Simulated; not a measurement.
H$_{3}$Cl$_{3}$GaN, triplet, at the geometry of the source list (a higher spin typed on purpose: for a closed-shell molecule this is an excited state), with bond 2-1 at 2.2 times its length; PBE/STO-3G run with an electronic-structure code.

The input:
Input:
```yaml
crystal:
  periodic: [false, false, false]
  atoms:
    - {symbol: Ga, position_ang: [-0.05630000, 0.79050000, 0.85770000]}
    - {symbol: Cl, position_ang: [4.45436000, 1.76334000, 1.09486000]}
    - {symbol: Cl, position_ang: [-0.88350000, -0.45510000, 2.33240000]}
    - {symbol: Cl, position_ang: [-1.31960000, 2.16210000, -0.10850000]}
    - {symbol: N, position_ang: [0.05360000, -0.75350000, -0.81750000]}
    - {symbol: H, position_ang: [-0.63240000, -0.54040000, -1.53910000]}
    - {symbol: H, position_ang: [-0.13650000, -1.68460000, -0.45200000]}
    - {symbol: H, position_ang: [0.98070000, -0.75170000, -1.23850000]}
basis:
  gaussian:
    orbitals: STO-3G
hamiltonian:
  xc: pbe
magnetization: {spin_polarized: true, initial_magnetization: 2}
scf: {lower_state_search: off}
```

The log (banner, timings and long lists left out):

```
Functional definition: PBE
these checks for a lower state are left out or cut short: stability, starts, cluster_reference, orbital_swaps, neighbouring_geometries, increment
576 factors; integrals over basis functions are off by at most 4.8e-5 eV
mean field evaluation 1: about -89323.5790 eV, gradient 1.4e2 eV
mean field evaluation 2: about -90108.7351 eV, gradient 5.6e1 eV
mean field evaluation 4: about -90393.8291 eV, gradient 2.9e1 eV
mean field evaluation 8: about -90393.8294 eV, gradient 2.9e1 eV
mean field evaluation 16: about -90414.2786 eV, gradient 1.5e0 eV
mean field evaluation 32: about -90414.3913 eV, gradient 1.2e-3 eV
mean field -90414.39128618 eV, -3322.6675946917 hartree, gradient 7.8e-6 eV, S^2 2.003094; 0 other end points of the search recorded, 0 dependent functions left out
reference -90414.39131498 eV, -3322.6675957501 hartree; 47, 45 occupied and 6, 8 virtual orbitals, 576 factors
Total energy: -90414.39131498 eV, -3322.6675957501 hartree
Checks for a lower state left out: stability, starts, cluster_reference, orbital_swaps, neighbouring_geometries, increment
```
